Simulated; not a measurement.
Polarisability of neutral iron, [Ar] 3d6 4s2, at imaginary frequency. All-electron calculation, non-relativistic Kohn-Sham, exchange-only LDA, spin-polarised, spherical densities, point nucleus; open shells are filled with parallel spins first. Program: a radial shooting solver on a logarithmic mesh with Libxc functionals. Response by self-consistent Sternheimer equations with the Hartree and adiabatic exchange-only LDA kernel.

w (hartree),alpha1(iw) (bohr^3)
0.00266,66.67
0.0143,66.12
0.0360,63.30
0.0697,56.09
0.118,44.50
0.186,31.47
0.280,20.37
0.413,12.55
0.605,7.568
0.892,4.515
1.35,2.633
2.12,1.443
3.59,0.6867
6.94,0.2471
17.5,0.05160

Static values: alpha1 = 66.69 bohr^3 (9.882 angstrom^3; uncoupled 121.7). C6 = 601.8, triple-dipole C9 = 28440 atomic units. One-pole (London) frequency 4 C6 / (3 alpha1^2) = 0.180 hartree, against 0.144 for minus the highest occupied eigenvalue. The dipole shielding factor is 1.000, as the force sum rule N/Z = 1.000 demands. Recommended static value: 62 bohr^3 (Schwerdtfeger and Nagle, 2023 table).

The calculation behind this took 1.5 s of wall time on one thread (processor not recorded).
